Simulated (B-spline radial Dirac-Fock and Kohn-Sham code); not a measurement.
**Core and valence levels of Rn⁸¹⁺**

System: the Rn⁸¹⁺ ion, [He] 2s2 2p1; nuclear rms radius 5.6915 fm (A = 222).

These are calculated numbers from a radial atomic solver; the model is Dirac-Fock (average of configuration) total-energy differences with a finite nucleus, the Breit interaction including its frequency dependence, and self-energy and vacuum-polarisation corrections. Correlation and solid-state effects are left out. Energies are counted from the vacuum level.

All terms are in eV, carry their sign (relaxation lowers the binding energy) and add up to the binding energy; ⟨r⟩ is the mean radius of the orbital in the initial state.

```
 subshell  −ε (Koopmans)  relaxation    Gaunt  retardation  self-energy  vacuum polarisation  binding energy  ⟨r⟩ (bohr)
   K (1s)       109586.8       -9.99  -309.91         8.59      -264.34                59.94        109071.1       0.015
  L1 (2s)        27167.5       -0.83   -38.05         3.17       -44.82                 9.62         27096.6       0.060
L2,3 (2p)        24897.2       -0.84   -43.91        11.13        -4.71                 0.25         24859.1       0.058
```

For the deepest level, K (1s), the Breit terms make up -0.276 % of the binding energy, QED -0.187 % and orbital relaxation -0.009 %.

Going to the tabulated ground configuration of the next ion removes an electron from L2,3 (2p), computed at 24859.1 eV. NIST lists 26830 ± 160 eV as the ionisation energy of this species (theoretical), +1970.90 eV from the computed value. Where a p, d or f shell is open in either ion the computed value averages over both j values and all terms, while the table refers to the lowest levels; that difference holds spin-orbit splitting (largest in heavy or highly charged ions), term energies where several electrons share open shells, and correlation, and it can reach 10 % or more.
